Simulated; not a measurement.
A set of 12 reactions (group exchange), with CCSD(T)/CBS values in kJ/mol:

```json
{"reaction": "`N[B]([SiH3])[GeH3]` + `CF` → `NB([SiH3])CF` + GeH₄", "ΔE": "-4.2"}
{"reaction": "`CCB1CC1` + `OC[AsH2]` → `[AsH2]CB1CC1` + `CCO`", "ΔE": "-51.8"}
{"reaction": "`C[SiH2][TeH]` + CH₃OH → `OC[SiH2][TeH]` + CH₄", "ΔE": "14.9"}
{"reaction": "`C[Te][SiH2]O` + `[AlH2]/[CH]=C/Cl` → `C/C(Cl)=[CH]\\[AlH2]` + `O[SiH2][TeH]`", "ΔE": "-13.7"}
{"reaction": "`C=[CH][GaH2]` + `C=C/C(F)=C\\F` → `C=[CH][GaH][F]` + `C=C/C=C\\F`", "ΔE": "-197.1"}
{"reaction": "`F[CH2][SnH2][Br]` + CH₄ → `[CH3][SnH2][CH2]F` + HBr", "ΔE": "128.9"}
{"reaction": "`O=CB[SiH3]` + `C[S][GeH2][Cl]` → `[SiH3][BH][GeH2][Cl]` + `CSC=O`", "ΔE": "28.5"}
{"reaction": "`N[SiH](F)[SiH2][SiH3]` + `OBF` → `OB(F)[SiH2][SiH3]` + `N[SiH2]F`", "ΔE": "16.5"}
{"reaction": "`C[Si](N)(N)N` + `COC(O)(F)F` → `N[Si](N)(N)F` + `COC(C)(O)F`", "ΔE": "-162.8"}
{"reaction": "`N[SiH](C=O)CCl` + `FC[SiH2]F` → `FC[SiH](F)CCl` + `N[SiH2]C=O`", "ΔE": "-0.7"}
{"reaction": "`C#CCCCCC` + `CCCC` → `C#CCCCCCCC` + `CC`", "ΔE": "2.3"}
{"reaction": "`[CH3][Sn][CH3]` + `COCF` → `C[O][Sn][CH3]` + `CCF`", "ΔE": "-99.9"}
```

Computed with an electronic-structure code on PBE0-D4/def2-TZVP structures; ΔE is electronic, products minus reactants. CBS: MP2 limit from def2 TZ/QZ plus the TZ coupled-cluster correction, frozen cores. This one scheme is used for every species. Double bonds are as drawn, so ΔE can hold a change between cis and trans. DFT in def2-TZVPP. B3LYP here is the variant with VWN-RPA as its local correlation; programs differ in this. def2 core potentials past Kr. For As, Br, Ga, Ge, Sn, Te outer-core shells are correlated without core-valence functions, which leaves a few kJ/mol of doubt a bond. Scalar relativity is left out up to krypton. Each species was taken in one conformer, which may not be the lowest.

(1) Give the mean, mean absolute and largest difference (level minus CCSD(T)/CBS, kJ/mol) for: PBE-D4, r2SCAN-D4, B3LYP-D4, ωB97X-V, ωB97M-V, PBE, PBE0, B3LYP, CCSD/def2-TZVPP, CCSD(T)/def2-TZVPP, HF/def2-QZVPP, SCS-MP2/def2-QZVPP, HF/CBS(def2), MP2/CBS(def2). (Estimate.)

The largest T1 diagnostic in the set is 0.021, for `O=CB[SiH3]` (customary mark 0.02).

CCSD(T)/CBS is a level of theory with its own doubt, and the functionals carry their triple-zeta basis error, so these figures describe this set and don't rank the functionals.

Answers

(1) The calculation gave: 
```json
{"level": "PBE-D4", "mean": "2.0", "mean absolute": "5.1", "largest": "20.2"}
{"level": "r2SCAN-D4", "mean": "0.6", "mean absolute": "4.6", "largest": "13.2"}
{"level": "B3LYP-D4", "mean": "0.8", "mean absolute": "3.6", "largest": "8.2"}
{"level": "ωB97X-V", "mean": "1.0", "mean absolute": "4.2", "largest": "10.8"}
{"level": "ωB97M-V", "mean": "0.9", "mean absolute": "4.3", "largest": "10.4"}
{"level": "PBE", "mean": "2.0", "mean absolute": "5.2", "largest": "20.3"}
{"level": "PBE0", "mean": "2.2", "mean absolute": "5.3", "largest": "16.6"}
{"level": "B3LYP", "mean": "0.7", "mean absolute": "4.1", "largest": "-8.0"}
{"level": "CCSD/def2-TZVPP", "mean": "0.2", "mean absolute": "2.9", "largest": "9.3"}
{"level": "CCSD(T)/def2-TZVPP", "mean": "0.2", "mean absolute": "2.8", "largest": "-8.2"}
{"level": "HF/def2-QZVPP", "mean": "2.0", "mean absolute": "6.3", "largest": "20.5"}
{"level": "SCS-MP2/def2-QZVPP", "mean": "-0.7", "mean absolute": "2.1", "largest": "-8.3"}
{"level": "HF/CBS(def2)", "mean": "2.0", "mean absolute": "6.3", "largest": "20.6"}
{"level": "MP2/CBS(def2)", "mean": "-1.1", "mean absolute": "3.0", "largest": "-11.6"}
```

Wall times of runs on species here (2 to 25 atoms): PBE-D4/def2-TZVPP single point (47 runs), 0.3 to 14 s each on 2 to 4 threads, plus one NVIDIA H100 GPU for 5 of the runs; B3LYP-D4/def2-TZVPP single point (47 runs), 0.4 to 40 s each on 2 to 4 threads, plus one NVIDIA H100 GPU for 5 of the runs; wB97X-V/def2-TZVPP single point (47 runs), 0.75 to 31 s each on 2 to 4 threads, plus one NVIDIA H100 GPU for 5 of the runs; MP2/def2-QZVPP single point (39 runs), 2.9 to 83 s each on 2 to 4 threads, plus one NVIDIA H100 GPU for 6 of the runs; CCSD(T)/def2-QZVPP single point (8 runs), 4.8 s to 4.8 min each on 2 threads, plus one NVIDIA H100 GPU for one of the runs; PBE0-D4/def2-TZVP vibrational analysis (33 runs), 1.7 s to 6.1 min each on 2 to 4 threads, plus one NVIDIA H100 GPU for one of the runs. They ran on various AMD EPYC, Arm Neoverse and Intel Xeon processors (where recorded). Some hosts and some GPUs were shared with other jobs. The program was a development build.
